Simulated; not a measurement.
Harmonic frequencies (cm⁻¹) at PBE0-D4/def2-TZVP from the program: 79, 112, 124, 185, 233, 325, 386, 511, 533, 572, 651, 668, 709, 793, 845, 860, 890, 1348, 1569, 2247, 3125, 3217, 3532, 3631.

Each molecule was computed in one conformer, which needn't be the lowest.

Question: Which molecule is it?
A. `C1=C[SiH2]N1`
B. `[NH2][Sb]1[CH2][SiH]1Cl`
C. `[CH3][Al]1[CH2][CH2]1`
D. `C=C[SiH](O)I`

Answer: B.

Wall times of runs on species here: PBE0-D4/def2-TZVP vibrational analysis (4 runs), 2.5 to 3.5 min each. They ran on 2 to 4 threads of various Arm Neoverse processors (where recorded). Some shared hosts; development build.
